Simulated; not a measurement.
Reactions of C3H5Ga, SMILES `C#[C][GaH][CH3]`.

Computed with an electronic-structure code on PBE0-D4/def2-TZVP structures; ΔE is electronic, products minus reactants. CBS: MP2 limit from def2 TZ/QZ plus the TZ coupled-cluster correction, frozen cores. This one scheme is used for every species. DFT in def2-TZVPP. Elements past krypton have def2 core potentials. For Ga, Ge, Sn outer-core shells are correlated without core-valence functions, which leaves a few kJ/mol of doubt a bond. Scalar relativity is left out up to krypton. Each species was taken in one conformer, which may not be the lowest.

```json
{"reaction": "`C#[C][GaH][CH3]` + H₂ → `[CH3][GaH2]` + `C#C`", "PBE-D4 (kJ/mol)": "28", "B2PLYP (kJ/mol)": "27", "PBE0-D4 (kJ/mol)": "26", "ωB97M-V (kJ/mol)": "25"}
{"reaction": "`C#[C][GaH][CH3]` + `[NH2][AlH][NH2]` → `C[NH][AlH][NH2]` + `C#[C][GaH2]`", "PBE-D4 (kJ/mol)": "77", "B2PLYP (kJ/mol)": "81", "PBE0-D4 (kJ/mol)": "78", "ωB97M-V (kJ/mol)": "80"}
{"reaction": "`C#[C][GaH][CH3]` + `SS` → `[CH3][GaH][S]S` + `C#C`", "PBE-D4 (kJ/mol)": "-63", "B2PLYP (kJ/mol)": "-55", "PBE0-D4 (kJ/mol)": "-61", "ωB97M-V (kJ/mol)": "-56"}
{"reaction": "`C#[C][GaH][CH3]` + `OC(O)(F)Cl` → `C#[C][GaH][Cl]` + `CC(O)(O)F`", "PBE-D4 (kJ/mol)": "-167", "B2PLYP (kJ/mol)": "-184", "PBE0-D4 (kJ/mol)": "-177", "ωB97M-V (kJ/mol)": "-179"}
{"reaction": "`C#[C][GaH][CH3]` + `[OH][GeH2][SiH3]` → `C#C[O][GeH2][SiH3]` + `[CH3][GaH2]`", "PBE-D4 (kJ/mol)": "99", "B2PLYP (kJ/mol)": "118", "PBE0-D4 (kJ/mol)": "103", "ωB97M-V (kJ/mol)": "111"}
{"reaction": "`C#[C][GaH][CH3]` + `C[CH2][SnH3]` → `C[CH2][GaH][CH3]` + `C#[C][SnH3]`", "PBE-D4 (kJ/mol)": "25", "B2PLYP (kJ/mol)": "25", "PBE0-D4 (kJ/mol)": "25", "ωB97M-V (kJ/mol)": "23"}
{"reaction": "`C#[C][GaH][CH3]` + `O[SiH3]` → `C#C[SiH2]O` + `[CH3][GaH2]`", "PBE-D4 (kJ/mol)": "0", "B2PLYP (kJ/mol)": "4", "PBE0-D4 (kJ/mol)": "1", "ωB97M-V (kJ/mol)": "2"}
{"reaction": "`C#[C][GaH][CH3]` + `CC1CCCCC1` → `CC1(C)CCCCC1` + `C#[C][GaH2]`", "PBE-D4 (kJ/mol)": "36", "B2PLYP (kJ/mol)": "40", "PBE0-D4 (kJ/mol)": "35", "ωB97M-V (kJ/mol)": "32"}
{"reaction": "`C#[C][GaH][CH3]` + `CCNC` → `CC[N](C)[GaH][CH3]` + `C#C`", "PBE-D4 (kJ/mol)": "-10", "B2PLYP (kJ/mol)": "-4", "PBE0-D4 (kJ/mol)": "-5", "ωB97M-V (kJ/mol)": "-5"}
{"reaction": "`C#[C][GaH][CH3]` + `OCF` → `[CH3][GaH][O]CF` + `C#C`", "PBE-D4 (kJ/mol)": "-31", "B2PLYP (kJ/mol)": "-34", "PBE0-D4 (kJ/mol)": "-28", "ωB97M-V (kJ/mol)": "-34"}
```

Give the CCSD(T)/CBS values in the same order. (Best estimate.)

Computed: 32, 86, -58, -182, 128, 24, 7, 35, -12, -32 kJ/mol.

Largest T1 diagnostic: 0.014, for `C#[C][SnH3]`.

Wall times of runs on species here (2 to 24 atoms): PBE-D4/def2-TZVPP single point (25 runs), 0.1 to 18 s each on 2 to 5 threads, plus one NVIDIA H100 GPU for 3 of the runs; B97M-V/def2-TZVPP single point (21 runs), 0.15 to 19 s each on 2 to 5 threads, plus one NVIDIA H100 GPU for 2 of the runs; PBE0-D4/def2-TZVP relaxation (25 runs), 0.15 to 87 s each on 2 to 5 threads, plus one NVIDIA H100 GPU for 3 of the runs; PBE0-D4/def2-TZVP vibrational analysis (19 runs), 0.15 s to 4 min each on 2 to 4 threads. They ran on various AMD EPYC, Arm Neoverse and Intel Xeon processors (where recorded). Some hosts and some GPUs were shared, so the times are rough. The program was a development build.
